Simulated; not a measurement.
Reactions of `N[SiH]1[SiH2]C1[SiH3]`.

Isolated molecules relaxed with PBE0-D4/def2-TZVP; ΔE leaves out vibrations. CCSD(T)/CBS is the MP2 limit (def2-TZVPP, def2-QZVPP) plus CCSD(T) − MP2 in def2-TZVPP, frozen cores. This one scheme is used for every species, atoms too. Open shells (•) are unrestricted, without spin–orbit coupling. Spin–orbit coupling would lower the free atoms: a little for C, Si. One conformer a species, not always the lowest. Close contacts that the SMILES don't draw, and that count in the energies: H···Si 1.63 Å in `N[Si@@H]1[SiH2][C@H]1F`.

(1) Order these by ΔE at CCSD(T)/CBS, lowest first. (An estimate is asked.)
A. `N[Si@@H]1[SiH2][C@H]1[SiH3]` + H₂ → `N[SiH]1C[SiH2]1` + SiH₄
B. `N[Si@@H]1[SiH2][C@H]1[SiH3]` + `NCN` → `NCN[SiH3]` + `N[SiH]1C[SiH2]1`
C. `N[Si@@H]1[SiH2][C@H]1[SiH3]` + `OCS` → `OCS[SiH3]` + `N[SiH]1C[SiH2]1`
D. `N[Si@@H]1[SiH2][C@H]1[SiH3]` → `N[SiH]1C[SiH2]1` + `[SiH2]`
E. `N[Si@@H]1[SiH2][C@H]1[SiH3]` + `OBCO` → `OCBO[SiH3]` + `N[SiH]1C[SiH2]1`
F. `N[Si@@H]1[SiH2][C@H]1[SiH3]` → C• + 9 H• + N• + 3 Si•
G. `N[Si@@H]1[SiH2][C@H]1[SiH3]` + `O[Si](O)(Cl)Cl` → `O[Si](Cl)(Cl)O[SiH3]` + `N[SiH]1C[SiH2]1`
H. `N[Si@@H]1[SiH2][C@H]1[SiH3]` + H–F → `N[Si@@H]1[SiH2][C@H]1F` + SiH₄

Largest T1 diagnostic: 0.014, for `N[Si@@H]1[SiH2][C@H]1F`.

## Answers

(1) G (-76.5 kJ/mol), E (-45.5 kJ/mol), C (-31.7 kJ/mol), B (-15.1 kJ/mol), A (+9.5 kJ/mol), H (+188.3 kJ/mol), D (+265.5 kJ/mol), F (+4584.2 kJ/mol).

Wall times of runs on species here (2 to 11 atoms): CCSD(T)/def2-QZVPP single point (4 runs), 0.15 to 12 s each on 2 threads; PBE0-D4/def2-TZVP vibrational analysis (10 runs), 0.15 s to 3 min each on 2 to 4 threads. They ran on various Arm Neoverse and Intel Xeon processors (where recorded). Some hosts were shared with other jobs. The program was a development build.
